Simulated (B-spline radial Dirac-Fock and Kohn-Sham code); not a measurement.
## Rf⁴⁺: scattering cross sections and density moments

System: rutherfordium as Rf⁴⁺, 1s2 2s2 2p6 3s2 3p6 3d10 4s2 4p6 4d10 4f14 5s2 5p6 5d10 5f14 6s2 6p6 (predicted ground configuration).

Model: Dirac-Fock orbitals of the configuration average with a finite nucleus. Program: a radial finite-basis atomic code.

| Item | Value |
| --- | --- |
| Sum of ⟨r⟩ | 47.03 bohr |
| Sum of ⟨r²⟩ | 42.49 bohr² |
| Sum of ⟨1/r⟩ | 994.59 per bohr |
| Langevin diamagnetic susceptibility | -33.7 × 10⁻⁶ cm³/mol |
| Lamb shielding (α²/3)Σ⟨1/r⟩ | 17650 ppm |

Coherent scattering is the Thomson cross section weighted by f₀², without anomalous dispersion; incoherent scattering is Klein-Nishina weighted by S. The Lamb formula is the non-relativistic shielding expression. Electron correlation is left out.

| hν (keV) | coherent (b) | incoherent (b) | incoherent per electron (b) |
| --- | --- | --- | --- |
| 1 | 6521 | 0.6856 | 0.00686 |
| 5 | 4629 | 8.076 | 0.0808 |
| 8.0478 | 3402 | 13.01 | 0.130 |
| 10 | 2855 | 15.73 | 0.157 |
| 17.4793 | 1665 | 23.81 | 0.238 |
| 20 | 1432 | 25.86 | 0.259 |
| 200 | 42.60 | 36.71 | 0.367 |
| 1000 | 2.181 | 20.80 | 0.208 |

Incoherent scattering overtakes coherent scattering between 200 and 1000 keV.

Values without a named source are computed, but for edge energies of neutral atoms, which are taken from tables.
